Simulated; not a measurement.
Lr LXII, 42 electrons, occupied as [Kr] 4d6. All-electron calculation, non-relativistic Kohn-Sham, LB94 model potential, spin-polarised, spherical densities, point nucleus; open shells are filled with parallel spins first (spin-orbit coupling, left out, can overturn this in heavy ions); relativity is left out, which matters for an element this heavy. Program: a radial shooting solver on a logarithmic mesh with Libxc functionals.

Normalised radial functions P(r) = r R(r), r in bohr:

r            4d up
0.0007009   0.0000
0.000891    0.0000
0.001124    0.0001
0.001429    0.0001
0.001816    0.0003
0.002309    0.0005
0.002935    0.0011
0.003701    0.0021
0.004705    0.0041
0.005981    0.0081
0.007604    0.0158
0.009666    0.0302
0.01219     0.0557
0.0155      0.1022
0.0197      0.1820
0.02504     0.3118
0.03184     0.5082
0.04015     0.7665
0.05104     1.0785
0.06489     1.3497
0.08249     1.4190
0.1049      1.0900
0.1333      0.2586
0.1681     -0.8671
0.2137     -1.8843
0.2717     -2.2131
0.3454     -1.7311
0.4391     -0.8990
0.5537     -0.3038
0.7039     -0.0559
0.8948     -0.0050

4d up: eigenvalue -4089.0 eV, 1 radial node at r = 0.141 bohr, <r> = 0.270 bohr, 90 % of the charge inside 0.392 bohr.

Cost: the calculation behind this took 0.22 s (wall time) on one thread (processor not recorded).
